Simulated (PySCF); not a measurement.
**TDDFT excited states: C2H9AlOSi**

(Me)2Al-O-SiH3, C2H9AlOSi.
Bonds: Al1–C2, Al1–C3, Al1–O4, O4–Si5. Hydrogens: H6, H7, H8 on C2; H9, H10, H11 on C3; H12, H13, H14 on Si5.

Computed with PySCF 2.14.0, density-fitted response routines, TDDFT CAM-B3LYP/def2-SVPD, vertical, gas phase, core orbitals frozen in the response. Geometry: PBE0-D3(BJ)/def2-SVP; no solvent, vibrations or thermal averaging.

| state | λ (nm) | E (eV) | f | main configurations (H = HOMO, L = LUMO) |
| --- | --- | --- | --- | --- |
| S1 | 204.6 | 6.06 | 0.0002 | H→L+1 (96%) |
| S2 | 191.4 | 6.48 | 0.115 | H→L (94%) |
| S3 | 170.8 | 7.26 | 0.031 | H-2→L (52%), H→L+3 (16%), H→L+2 (11%) |
| S4 | 170.4 | 7.28 | 0.0004 | H-1→L (68%), H-1→L+2 (14%), H-1→L+3 (12%) |
| S5 | 161.2 | 7.69 | 0.0016 | H-2→L+1 (84%), H-4→L+1 (8%) |
| S6 | 157.0 | 7.90 | 0.044 | H-1→L+1 (76%), H→L+4 (8%) |
| S7 | 155.4 | 7.98 | 0.165 | H→L+4 (40%), H-3→L (29%), H-1→L+1 (12%) |
| S8 | 154.7 | 8.01 | 0.021 | H→L+3 (35%), H-2→L (18%), H→L+2 (17%) |
| S9 | 151.3 | 8.20 | 0.071 | H-2→L+2 (38%), H→L+2 (27%), H→L+3 (19%) |
| S10 | 149.7 | 8.28 | 0.031 | H-3→L+1 (93%) |
| S11 | 148.0 | 8.38 | 0.029 | H-1→L+2 (76%), H-1→L (13%) |
| S12 | 147.3 | 8.42 | 0.044 | H→L+5 (59%), H→L+3 (9%) |
| S13 | 143.3 | 8.65 | 0.028 | H-3→L (50%), H→L+4 (38%) |
| S14 | 142.3 | 8.71 | 0.012 | H→L+7 (22%), H-2→L+7 (14%), H-1→L+6 (13%) |
| S15 | 141.4 | 8.77 | 0.010 | H-1→L+3 (15%), H→L+6 (11%), H→L+5 (8%) |

Triplets, Tamm–Dancoff:

```tsv
state	E (eV)	λ (nm)	main configurations (H = HOMO, L = LUMO)
T1	5.76	215.1	H→L+1 (93%)
T2	6.03	205.8	H→L (85%)
T3	6.94	178.6	H-2→L (46%), H-2→L+2 (14%), H→L+3 (14%)
T4	6.98	177.6	H-1→L (58%), H-1→L+2 (21%), H-1→L+3 (14%)
```

The lowest singlet comes at 205 nm (585 kJ/mol) in the ultraviolet; it is dark (f under 0.0005); its leading configuration is HOMO→LUMO+1 (96%). The strongest level in the table is S7 at 7.98 eV (155 nm, f = 0.165). Löwdin shares by element: HOMO carbon 48%, aluminium 16%, oxygen 13% (atoms not listed hold the other 23%); LUMO aluminium 58%, carbon 11%, silicon 7% (atoms not listed hold the other 24%). Weighted by f, the mean energy of these states is 7.80 eV. Orbital energies (eV): HOMO-3 -10.99, HOMO-2 -10.09, HOMO-1 -9.98, HOMO -9.02, LUMO 0.21, LUMO+1 0.74, LUMO+2 1.53. The listed states span 2.71 eV, and the widest gap between neighbours is 0.78 eV (S2 to S3). No computed singlet lies in the visible range (380 to 750 nm); the lowest, at 205 nm, stands 2.80 eV above its violet end (3.26 eV). The vertical ionisation energy (ΔSCF) is 9.77 eV, 1.00 eV above S15. Only the lowest 15 singlets were computed, as vertical energies without vibronic structure.

Time: 4.7 min of wall time (grids of density and orbitals included); peak memory 1.0 GiB. Hardware: one thread of an Intel Xeon at 2.50 GHz, no GPU, shared host.
